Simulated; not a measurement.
Species: Eu46+. Configuration: [He] 2s2 2p5.75 3s2 3p5 3d0.25 (fractional occupations, a model configuration).

All-electron calculation, Dirac Kohn-Sham, PBE, spin-unpolarised, spherical densities, finite nucleus; open shells are shared between the two j in proportion to 2j + 1; Fermi nuclear charge, rms radius 5.1115 fm. Program: a radial shooting solver on a logarithmic mesh with Libxc functionals.

Energy parts (eV):
part                      energy
total                 -240557.31
kinetic                265473.27
electron-nucleus      -532822.15
Hartree                 30591.54
exchange-correlation    -3799.98

Orbitals (lengths in bohr, moments of r in powers of bohr):
| orbital | occ. | eigenvalue (eV) | <r> | <r^2> | small-component weight |
|---|---|---|---|---|---|
| 1s1/2 | 2 | -51351.58 | 0.02231 | 0.0006789 | 5.50e-02 |
| 2s1/2 | 2 | -10842.50 | 0.09348 | 0.01035 | 1.24e-02 |
| 2p1/2 | 1.91667 | -10473.84 | 0.07808 | 0.007508 | 1.24e-02 |
| 2p3/2 | 3.83333 | -9810.433 | 0.08456 | 0.008675 | 1.15e-02 |
| 3s1/2 | 2 | -4193.789 | 0.2290 | 0.05985 | 4.66e-03 |
| 3p1/2 | 1.66667 | -4054.554 | 0.2165 | 0.05433 | 4.60e-03 |
| 3p3/2 | 3.33333 | -3887.936 | 0.2265 | 0.05926 | 4.38e-03 |
| 3d3/2 | 0.1 | -3687.124 | 0.1956 | 0.04421 | 4.23e-03 |
| 3d5/2 | 0.15 | -3647.242 | 0.1987 | 0.04552 | 4.17e-03 |

The highest occupied level is 3d5/2 at -3647.2 eV. The density falls to 0.001 e/bohr^3 at r = 0.68 bohr.

Run on one thread of a shared host, so times are rough (Arm Neoverse V2): 0.06 s of CPU time, 0.06 s wall, 13 iterations on 2189 mesh points.
